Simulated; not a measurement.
Results of a calculation; reference values are marked as such.
All-electron atom: the rhodium ion Rh9+ in [Kr] (the NIST ground configuration). Code: a radial shooting solver on a logarithmic mesh with Libxc functionals. Model: Dirac Kohn-Sham, LDA (Slater exchange, Perdew-Wang correlation), spin-unpolarised, spherical densities, finite nucleus; Fermi nuclear charge, rms radius 4.4945 fm.

Radial electron density D(r) = 4 pi r^2 rho(r):

r (bohr)  D(r) (e/bohr)
0.003528          9.197
0.004009          11.22
0.004557          13.60
0.005179          16.38
0.005886          19.57
0.00669           23.19
0.007604          27.22
0.008711          31.87
0.009901          36.50
0.01125           41.22
0.01279           45.82
0.01454           50.05
0.01652           53.61
0.01878           56.22
0.02134           57.65
0.02426           57.79
0.02757           56.69
0.03133           54.67
0.03561           52.29
0.04047           50.29
0.046             49.52
0.05228           50.63
0.05942           53.90
0.06753           58.94
0.07676           64.68
0.08724           69.50
0.09915           71.72
0.1127            70.20
0.1281            65.01
0.1456            57.64
0.1654            50.61
0.188             46.52
0.2137            46.69
0.2429            50.33
0.2761            54.68
0.3138            56.32
0.3566            52.96
0.4053            44.68
0.4606            33.88
0.5278            23.33
0.5998            16.77
0.6817            13.82
0.7748            13.04
0.8806            12.43
1.001             10.76
1.138             8.024
1.293             5.029
1.469             2.604
1.67              1.095
1.898            0.3664
2.157           0.09517
2.452           0.01866
2.787          0.002672
3.167         0.0002687

D(r) has 3 maxima, at r = 0.0231, 0.101, 0.309 bohr, and minima at 0.0456, 0.199 bohr, inside which lie 2.04, 11.06 electrons.

The calculation behind this needed 0.1 s of wall time on one thread (processor not recorded).
